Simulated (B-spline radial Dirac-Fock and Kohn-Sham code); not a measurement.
Z = 85 (astatine), transition energy 160 keV. The computed values come from a radial B-spline solver: a Dirac-Hartree-Slater potential of the neutral atom with a Latter tail (no hole, which puts coefficients of high multipoles low close above an edge), finite nucleus with surface currents. Subshells that would emit electrons below 1 keV are left out.

Question: A pure transition shows α(K) = 0.548, L1/L2 = 0.0604 and L1/L3 = 0.118. What is its multipolarity?
A. M3
B. M4
C. E3
D. M1
E. E4
F. E1
G. E2
H. M2

Answer: C. For comparison, α(K), L1/L2, L1/L3 are E1 0.116, 3.02, 3.52; E2 0.257, 0.116, 0.186; E4 1.23, 0.0563, 0.120; M1 2.59, 8.95, 136; M2 11.9, 7.33, 6.17; M3 32.0, 5.38, 1.18; M4 77.9, 4.20, 0.494.
